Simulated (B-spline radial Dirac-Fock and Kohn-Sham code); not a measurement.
**Ionisation of each subshell: Hs¹¹⁺**

System: Hs¹¹⁺ in the configuration 1s2 2s2 2p6 3s2 3p6 3d10 4s2 4p6 4d10 4f14 5s2 5p6 5d10 5f11 6s2 6p6 (tabulated as the ground configuration, which this calculation does not bear out); nuclear rms radius 5.9666 fm (A = 269).

Level of theory: ΔSCF Dirac-Fock with Breit, self-energy and vacuum polarisation, finite nucleus, configuration average; a B-spline atomic structure program. Correlation energy is missing from these numbers. Energies are counted from the vacuum level. Subshells whose hole state is unreliable or did not converge are left out.

All terms are in eV, carry their sign (relaxation lowers the binding energy) and add up to the binding energy; ⟨r⟩ is the mean radius of the orbital in the initial state.

| subshell | −ε (Koopmans) | relaxation | Breit | self-energy | vacuum polarisation | binding energy | ⟨r⟩ (bohr) |
| --- | --- | --- | --- | --- | --- | --- | --- |
| K | 174673.1 | -119.84 | -858.04 | -684.11 | 223.41 | 173234.6 | 0.011 |
| L1 | 35242.8 | -69.36 | -117.33 | -126.96 | 41.46 | 34970.6 | 0.043 |
| L2 | 34200.2 | -76.92 | -195.52 | -24.18 | 8.98 | 33912.5 | 0.034 |
| L3 | 25362.4 | -66.19 | -87.94 | -11.51 | -1.10 | 25195.6 | 0.047 |
| M1 | 9585.9 | -38.63 | -25.02 | -29.53 | 9.97 | ? | 0.114 |
| M2 | 9097.6 | -40.82 | -41.67 | -6.44 | 2.41 | 9011.1 | 0.106 |
| M3 | 6962.7 | -35.01 | -17.57 | -3.32 | -0.36 | 6906.5 | 0.128 |
| M4 | 6215.7 | -39.44 | -17.01 | 1.55 | -0.40 | 6160.4 | 0.110 |
| M5 | 5836.6 | -37.73 | -11.35 | 0.67 | -0.37 | 5787.8 | 0.116 |
| N1 | 2867.4 | -17.73 | -6.40 | -8.31 | 2.83 | 2837.8 | 0.245 |
| N2 | 2633.2 | -18.15 | -10.74 | -1.66 | 0.67 | 2603.3 | 0.241 |
| N3 | 2027.8 | -15.16 | -3.83 | -0.82 | -0.13 | 2007.9 | 0.281 |
| N4 | 1664.5 | -15.82 | -3.29 | 0.50 | -0.14 | 1645.7 | 0.273 |
| N5 | 1562.4 | -15.03 | -1.84 | 0.27 | -0.13 | 1545.7 | 0.285 |
| O1 | 872.5 | -6.40 | -1.67 | -2.35 | 0.81 | 862.9 | 0.490 |
| O2 | 768.4 | -6.21 | -2.76 | -0.41 | 0.18 | 759.2 | 0.500 |
| O3 | 600.5 | -4.66 | -0.81 | -0.18 | -0.05 | 594.8 | 0.579 |
| O4 | 445.5 | -4.19 | -0.57 | 0.17 | -0.04 | 440.9 | 0.617 |
| O5 | 420.3 | -3.82 | -0.22 | 0.11 | -0.04 | 416.4 | 0.641 |
| O6,7 | 236.3 | -2.77 | 0.16 | 0.12 | -0.03 | 233.8 | 0.756 |
| P1 | 292.5 | -1.02 | -0.42 | -0.62 | 0.21 | 290.6 | 0.984 |
| P2 | 251.1 | -0.96 | -0.65 | -0.10 | 0.04 | 249.5 | 1.036 |
| P3 | 209.5 | -0.57 | -0.17 | -0.03 | -0.02 | 208.7 | 1.199 |

Problem. Which binding energy belongs in the row of M1?

Solution. 9502.7 eV, the sum of the terms in that row (to rounding).

For the deepest level, K (1s), the Breit terms make up -0.495 % of the binding energy, QED -0.266 % and orbital relaxation -0.069 %.

Spin-orbit splittings: 2p 8716.9 eV, 3p 2104.6 eV, 3d 372.6 eV, 4p 595.5 eV, 4d 100.0 eV, 5p 164.4 eV, 5d 24.54 eV.

Going to the tabulated ground configuration of the next ion removes an electron from O6,7 (5f), computed at 233.8 eV. NIST lists 227 ± 2.5 eV as the ionisation energy of this species (theoretical), -6.79 eV from the computed value. Where a p, d or f shell is open in either ion the computed value averages over both j values and all terms, while the table refers to the lowest levels; that difference holds spin-orbit splitting (largest in heavy or highly charged ions), term energies where several electrons share open shells, and correlation, and it can reach 10 % or more.
